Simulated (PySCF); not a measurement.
TDDFT excited states: C5H8BN

Compound: B(py)H3, C5H8BN.
Cartesian coordinates in Å at the PBE0-D3(BJ)/def2-SVP level; atoms count from 1:
```xyz
15
C5H8BN angstrom
B     -0.013   -0.004   -2.261
N      0.012   -0.032   -0.661
C      1.032    0.517    0.012
C      1.059    0.561    1.399
C     -0.002    0.012    2.113
C     -1.056   -0.561    1.406
C     -1.012   -0.567    0.019
H      1.832    0.922   -0.609
H      1.911    1.018    1.905
H     -0.007    0.028    3.205
H     -1.910   -1.008    1.917
H     -1.800   -1.004   -0.596
H      1.154    0.036   -2.628
H     -0.626    1.018   -2.559
H     -0.609   -1.012   -2.618
```

Level of theory: TDDFT wB97X-D/def2-SVPD, vertical, gas phase, core orbitals frozen in the response (PySCF 2.14.0, density-fitted response routines).

```
state  E (eV)  E (hartree)       f  main configurations (H = HOMO, L = LUMO)
   S1    4.98       0.1830   0.152                                 H→L (96%)
   S2    5.22       0.1918  0.0063     H→L+1 (41%), H-2→L (30%), H-1→L (24%)
   S3    5.25       0.1928  0.0042                  H-1→L (74%), H→L+1 (16%)
   S4    6.02       0.2211   0.106                  H-2→L (50%), H→L+1 (42%)
   S5    6.08       0.2236  0.0072                             H-1→L+1 (99%)
   S6    6.61       0.2428   0.012                  H-3→L (64%), H-4→L (25%)
   S7    6.66       0.2448   0.098                H-2→L+1 (68%), H-4→L (27%)
   S8    7.32       0.2688  0.0018              H-3→L+1 (60%), H-4→L+1 (31%)
   S9    7.44       0.2733   0.058                  H→L+2 (66%), H→L+4 (25%)
  S10    7.64       0.2807   0.510   H-4→L (43%), H-3→L (27%), H-2→L+1 (25%)
```

Triplets, Tamm–Dancoff:

| state | E (eV) | λ (nm) | main configurations (H = HOMO, L = LUMO) |
| --- | --- | --- | --- |
| T1 | 3.96 | 313.2 | H→L (68%), H-2→L+1 (13%), H-4→L (9%) |
| T2 | 4.46 | 278.0 | H-2→L (94%) |
| T3 | 4.74 | 261.8 | H-2→L+1 (83%), H→L (15%) |
| T4 | 5.16 | 240.3 | H→L+1 (55%), H-1→L (33%) |

The lowest singlet comes at 249 nm (480 kJ/mol) in the ultraviolet; it is strong; its leading configuration is HOMO→LUMO (96%). The most intense listed level is S10 at 7.64 eV (162 nm, f = 0.510), 2.66 eV above S1. It is the last of those listed, so stronger ones may follow. Löwdin shares by element: HOMO boron 36%, hydrogen 36% or more, nitrogen 9% (atoms not listed hold the other 20%); LUMO carbon 47% or more, nitrogen 22% (atoms not listed hold the other 31%). The oscillator strengths of these states sum to 0.956; summed over the whole spectrum of an exact calculation they would give the number of electrons, 50 (Thomas–Reiche–Kuhn). Orbital energies (eV): HOMO-3 -11.67, HOMO-2 -10.42, HOMO-1 -9.62, HOMO -9.13, LUMO -0.30, LUMO+1 0.37, LUMO+2 1.91. The listed states span 2.66 eV, and the widest gap between neighbours is 0.77 eV (S3 to S4). The window holds the lowest 10 singlets.

On AMD EPYC, one thread (shared host), this took 1.7 min (grids of density and orbitals included) and 0.92 GiB of memory at its peak.

One conformer stands for the species.
